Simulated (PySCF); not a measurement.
Constitutional and geometric isomers with formula C2H4BN. Gas-phase values, no solvent. One relaxed conformer stands for each flexible species; it need not be the lowest. Strings in code marks are SMILES.

The numbers are results of CAM-B3LYP-D3(BJ)/def2-TZVP (PySCF 2.14.0), not measurements. All candidates: neutral, multiplicity 1. Excitations are Tamm–Dancoff values on a coarser integration grid. The basis has no diffuse functions, so Rydberg states are missing or too high.

The HOMO–LUMO gap comes out as 9.20 eV, the brightest of the four lowest singlets (TDA) is 6.46 eV and the T1 excitation (TDA) is 4.01 eV.

**Question.** Say which member has these values.
A) `NC1=CB1`
B) `B=NC=C`
C) `[H]/N=C\B=C`
D) `C=CB=N`

**Answer.** D, `C=CB=N`. The others give `[H]/N=C\B=C`: 7.77 eV, 5.74 eV, 2.98 eV; `B=NC=C`: 8.62 eV, 5.99 eV, 3.71 eV; `NC1=CB1`: 10.04 eV, 7.24 eV, 5.36 eV
